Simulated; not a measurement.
All-electron atom: F2+ in [He] 2s2 2p2.75 3s0.25 (fractional occupations, a model configuration). Method: non-relativistic Kohn-Sham, revTPSS, spin-polarised, spherical densities, point nucleus; open shells are filled with parallel spins first; meta-GGA in the generalised Kohn-Sham scheme; computed with a radial shooting solver on a logarithmic mesh with Libxc functionals.

Local quantities along the radius. ELF = 1/(1 + alpha^2) is the electron localisation function; alpha = (tau - tau_W)/tau_unif compares the Pauli kinetic energy density with that of the uniform gas (summed over spins).

r (bohr)    ELF     alpha
0.01269   1.000  0.003733
0.01613   1.000  0.004064
0.02034   1.000  0.004512
0.02586   1.000  0.005178
0.03261   1.000  0.006138
0.04146   1.000  0.007683
0.05228   1.000   0.01014
0.06646   1.000   0.01463
0.08449   0.999   0.02339
0.1066    0.998   0.04162
0.1355    0.992   0.08808
0.1708    0.956    0.2144
0.2172    0.724    0.6173
0.2739    0.279     1.609
0.3482    0.145     2.425
0.4391    0.307     1.504
0.5582    0.705    0.6475
0.7039    0.866    0.3930
0.8948    0.893    0.3461
1.128     0.852    0.4163
1.435     0.626    0.7724
1.809     0.149     2.389
2.3       0.035     5.216
2.9       0.157     2.317
3.687     0.811    0.4828
4.65      0.990   0.09940
5.911     1.000   0.02055
7.455     1.000  0.004797

On this mesh the ELF has minima near r = 0.35, 2.3 bohr, which separate the shells, and maxima near 0.89 (0.89).

The calculation behind this took 0.31 s of wall time on one thread (processor not recorded).
